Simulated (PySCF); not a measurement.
Here is a job for PySCF: the cation Si2Cl5+ with one Si–Cl bond stretched to 1.6 times its length, run as a closed-shell singlet. It isn't a relaxed structure, and a triplet or broken-symmetry state could lie lower.
```python
from pyscf import gto, scf, dft

mol = gto.Mole()
mol.atom = '''
    Cl    1.99990131   -2.07877416    0.11644719
    Si    1.31021101   -0.25064069    0.01438117
    Cl    3.40277016    2.07495021   -0.10253457
    Si   -1.06930606    0.20002748   -0.01221552
    Cl   -1.74160821   -0.31267524    1.79522072
    Cl   -1.25246850    2.15427589   -0.37567032
    Cl   -1.82227739   -0.92399863   -1.47908987
'''
mol.basis = 'def2-svp'
mol.charge = 1
mol.verbose = 4
mol.build()

mf = dft.RKS(mol)
mf.xc = 'blyp'
mf = mf.density_fit(auxbasis='def2-universal-jkfit')
mf.kernel()
mf.analyze()
```

Problem. What is the computed HOMO energy (DF-BLYP/def2-SVP in PySCF)?

Solution. -10.59 eV

Problem. Estimate the total energy that DF-BLYP/def2-SVP returns for this input.

Solution. -2878.8788 Eh

Problem. Predict the nuclear repulsion energy from DF-BLYP/def2-SVP.

Solution. 856.8248 Eh

Problem. Predict the number of basis functions from DF-BLYP/def2-SVP.

Solution. 126

Problem. What HOMO-LUMO gap does DF-BLYP/def2-SVP give?

Solution. 0.55 eV

Problem. Roughly what does it cost on one core?

Solution. around 40 core-seconds (rough).
